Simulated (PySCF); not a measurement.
# Core-level binding energies of `CS[BH-]1[PH2+][BH2-][PH2+]1`

CH10B2P2S.
Geometry (PBE0-D3(BJ)/def2-SVP, Å), atoms numbered from 1 in this order:
```
atom  x, y, z in Å
C1     2.9851    0.3562   -0.5070
S2     1.4660    0.4540   -1.4934
B3     0.2483   -0.3115   -0.3199
P4    -1.5324   -0.7491   -1.0403
B5    -2.3986   -0.2607    0.6615
P6    -0.7588    0.7594    1.0500
H7     2.9122    0.9652    0.4066
H8     3.8088    0.7465   -1.1205
H9     3.2069   -0.6847   -0.2300
H10    0.6127   -1.3062    0.2865
H11   -1.8893    0.0788   -2.1325
H12   -1.7284   -2.0360   -1.5974
H13   -2.3484   -1.2568    1.3603
H14   -3.4595    0.3193    0.6268
H15   -0.8365    2.1383    0.7381
H16   -0.2997    0.8028    2.3895
```

Method: delta-SCF UKS SCAN, pcX-2 on the ionised atom, pcseg-1 elsewhere, spin-free X2C (PySCF 2.14.0). Binding energies are ΔSCF values: E(core-ionised, relaxed orbitals) − E(ground state) at a fixed geometry, referred to the vacuum level.

Give the core binding energies atom by atom.

| atom(s) | bonded to | level | binding energy (eV) | 2p1/2 (eV) | above the level's lowest (eV) | count |
| --- | --- | --- | --- | --- | --- | --- |
| C1 | S and 3 H | C 1s | 290.80 | – | 0.00 | 1 |
| S2 | C and B | S 1s | 2475.93 | – | 0.00 | 1 |
| B3 | S, H and 2 P | B 1s | 194.93 | – | +0.57 | 1 |
| P4 | 2 H and 2 B | P 2p3/2 | 137.01 | 137.90 | 0.00 | 1 |
| P4 | 2 H and 2 B | P 1s | 2150.58 | – | 0.00 | 1 |
| B5 | 2 H and 2 P | B 1s | 194.36 | – | 0.00 | 1 |

The listed B 1s values span 0.57 eV, from B5 (bonded to 2 H and 2 P) to B3 (bonded to S, H and 2 P). Summing the Pauling electronegativity differences to the bonded atoms, each weighted by its formal bond order, gives +0.62 for the lowest site and +1.00 for the highest.

Give the binding energy of C 1s of C1 in hartree and in kJ/mol.

290.80 eV = 10.6867 Eh = 28058 kJ/mol.

Which effective nuclear charge Zeff reproduces each element's mean 1s value in the hydrogen-like formula E = 13.606 eV × Zeff²?

B (Z = 5): mean 194.6 eV, Zeff = 3.78, Z − Zeff = 1.22; C (Z = 6): mean 290.8 eV, Zeff = 4.62, Z − Zeff = 1.38; P (Z = 15): mean 2150.6 eV, Zeff = 12.57, Z − Zeff = 2.43; S (Z = 16): mean 2475.9 eV, Zeff = 13.49, Z − Zeff = 2.51. Means run over the listed sites, weighted by atom count.

The list is incomplete; no value stands for P 1s of P6 or P 2p of P6. Spin–orbit and ligand-field terms were added within each 2p shell after the spin-free SCF. 2p1/2 minus 2p3/2 (ligand field included): P 0.89 eV. Geometry: PBE0-D3(BJ)/def2-SVP, one conformer, isolated molecule.

The PySCF run behind this (16 atoms in its input) took 91 s (wall time) on one thread (processor not recorded).
